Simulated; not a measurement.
A set of 12 reactions (substitution), with CCSD(T)/CBS values in kJ/mol:

| reaction | ΔE |
| --- | --- |
| `COCS` + `[SiH3]S` → `COCS[SiH3]` + H₂S | -3.2 |
| `C#C[CH](O)[GeH3]` + `C[SiH2]SS` → `C#CSS[SiH2]C` + `O[CH2][GeH3]` | 18.6 |
| `[CH3][In]([NH2])[Br]` + `N=CBr` → `C/N=C\Br` + `[NH2][InH][Br]` | 35.9 |
| `C=CSC(F)(F)F` + `[GeH3][SeH]` → `C=C[Se][GeH3]` + `FC(F)(F)S` | 1.7 |
| `CS[Si]Cl` + `OCBF` → `COCBF` + `S[Si]Cl` | 34.1 |
| `N[CH2][GeH2][SiH3]` + `O[SiH](O)F` → `NCO[SiH](O)F` + `[SiH3][GeH3]` | 39.1 |
| `C=[C](O)[Al]([F])[F]` + HCl → `C=C(O)Cl` + `[F][AlH][F]` | 60.2 |
| `CBC(C)C` + `BNCC` → `BN(C)CC` + `BC(C)C` | 78.7 |
| `C=[CH][SnH2][Br]` + `C=N` → `C=CN=C` + `[Br][SnH3]` | 22.3 |
| `C[O][GaH][O]C` + `OB(F)F` → `COB(F)F` + `C[O][GaH][OH]` | -7.9 |
| `BC(=C)SC` + HBr → `BC(=C)Br` + CH₃SH | 17.5 |
| `C=CCCCC` + H₂S → `CCCS` + `C=CC` | 8.3 |

Calculated with an electronic-structure code (gas phase, PBE0-D4/def2-TZVP geometries, no zero-point term in ΔE). CBS: MP2 limit from def2 TZ/QZ plus the TZ coupled-cluster correction, frozen cores. This one scheme is used for every species. Functionals use def2-TZVPP. B3LYP here is the variant with VWN-RPA as its local correlation; programs differ in this. def2 core potentials past Kr. For Br, Ga, Ge, In, Se, Sn outer-core shells are correlated without core-valence functions, which leaves a few kJ/mol of doubt a bond. Scalar relativity is left out up to krypton. One conformer a species, not always the lowest.

Problem. Give the mean, mean absolute and largest difference (level minus CCSD(T)/CBS, kJ/mol) for: r2SCAN-D4, PBE0-D4, ωB97X-V, ωB97M-V, PBE, r2SCAN, B3LYP, CCSD/def2-TZVPP, CCSD(T)/def2-TZVPP, MP2/def2-QZVPP, SCS-MP2/def2-QZVPP, HF/CBS(def2), MP2/CBS(def2), CCSD/CBS(def2). (An estimate is asked.)

Solution. Computed: 
```json
{"level": "r2SCAN-D4", "mean": "-3.2", "mean absolute": "6.1", "largest": "-20.1"}
{"level": "PBE0-D4", "mean": "-2.6", "mean absolute": "5.1", "largest": "-17.8"}
{"level": "ωB97X-V", "mean": "-3.2", "mean absolute": "4.5", "largest": "-11.1"}
{"level": "ωB97M-V", "mean": "-1.7", "mean absolute": "3.2", "largest": "-8.7"}
{"level": "PBE", "mean": "-4.3", "mean absolute": "7.3", "largest": "-23.3"}
{"level": "r2SCAN", "mean": "-3.5", "mean absolute": "6.5", "largest": "-20.9"}
{"level": "B3LYP", "mean": "-5.1", "mean absolute": "7.5", "largest": "-21.5"}
{"level": "CCSD/def2-TZVPP", "mean": "-1.3", "mean absolute": "2.8", "largest": "-9.1"}
{"level": "CCSD(T)/def2-TZVPP", "mean": "-1.2", "mean absolute": "2.1", "largest": "-6.1"}
{"level": "MP2/def2-QZVPP", "mean": "0.3", "mean absolute": "2.5", "largest": "6.3"}
{"level": "SCS-MP2/def2-QZVPP", "mean": "-1.6", "mean absolute": "1.9", "largest": "-4.8"}
{"level": "HF/CBS(def2)", "mean": "-6.2", "mean absolute": "8.8", "largest": "-23.6"}
{"level": "MP2/CBS(def2)", "mean": "0.9", "mean absolute": "3.2", "largest": "8.1"}
{"level": "CCSD/CBS(def2)", "mean": "-0.1", "mean absolute": "1.3", "largest": "-3.0"}
```

The largest T1 diagnostic in the set is 0.015, for `C[O][GaH][OH]` (customary mark 0.02).

CCSD(T)/CBS is a level of theory with its own doubt, and the functionals carry their triple-zeta basis error, so these figures describe this set and don't rank the functionals.

Wall-clock times of runs on species here (2 to 18 atoms): PBE0-D4/def2-TZVPP single point (47 runs), 0.2 to 16 s each on 2 to 4 threads, plus one NVIDIA H100 GPU for 2 of the runs; B97M-V/def2-TZVPP single point (33 runs), 0.55 to 27 s each on 2 to 4 threads; wB97M-V/def2-TZVPP single point (47 runs), 0.7 to 35 s each on 2 to 4 threads, plus one NVIDIA H100 GPU for 2 of the runs; CCSD(T)/def2-QZVPP single point (14 runs), 0.95 to 68 s each on 2 to 4 threads, plus one NVIDIA H100 GPU for 7 of the runs; PBE0-D4/def2-TZVP relaxation (47 runs), 0.6 s to 2.2 min each on 2 to 4 threads, plus one NVIDIA H100 GPU for 5 of the runs; PBE0-D4/def2-TZVP vibrational analysis (33 runs), 1.5 s to 17 min each on 2 to 4 threads, plus one NVIDIA H100 GPU for 2 of the runs. They ran on various AMD EPYC, Arm Neoverse and Intel Xeon processors (where recorded). Some hosts and some GPUs were shared, and the program was a development build.
